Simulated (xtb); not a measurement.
beryllium hydride (HBe), doublet, from a rough starting geometry (GFN-xTB shapes and energies of metal compounds can be far from the true ones).

xtb was given this input:
```
$ xtb mol.xyz --gfn 2 --uhf 1 --opt vtight --json

# file mol.xyz
2

Be     0.00244138    -0.05884567     0.64943889
H     -0.02030354     0.01238133    -0.68033802
```

**Question.** Estimate the total energy at the end of the optimisation that GFN2-xTB (xtb 6.7.1) returns for this input.

**Answer.** -1.0990 Eh

**Question.** Predict the dipole moment from GFN2-xTB.

**Answer.** 1.27 D
